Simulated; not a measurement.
The numbers below are computed, except where a source is named.
Task: All-electron atom: Am58+ in [Kr] 4d1 (the NIST ground configuration). Code: a radial shooting solver on a logarithmic mesh with Libxc functionals. Model: Dirac Kohn-Sham, HCTH/407, spin-unpolarised, spherical densities, point nucleus; open shells fill j = l - 1/2 first.

Spin-orbit splittings of the eigenvalues, e(l+1/2) - e(l-1/2), with zeta = 2 splitting/(2l+1) and mean radii in bohr:

| shell | occ. | splitting (eV) | zeta (eV) | <r> j=l-1/2 | <r> j=l+1/2 |
|---|---|---|---|---|---|
| 2p | 6 | 4505 | 3003 | 0.04328 | 0.05389 |
| 3p | 6 | 1083 | 721.7 | 0.1295 | 0.1475 |
| 3d | 10 | 218.4 | 87.36 | 0.1267 | 0.1319 |
| 4p | 6 | 364.9 | 243.3 | 0.2722 | 0.2983 |
| 4d | 1 | ? | ? | 0.2844 | 0.2914 |
| 4f | 0 | 23.97 | 6.849 | 0.2618 | 0.2649 |
| 5p | 0 | 162.5 | 108.4 | 0.4704 | 0.5048 |
| 5d | 0 | 34.05 | 13.62 | 0.4977 | 0.5065 |

Estimate the 4d splitting.

Result: 74.31 eV (zeta = 29.72 eV).

The calculation behind this needed 0.13 s of wall time on one thread (processor not recorded).
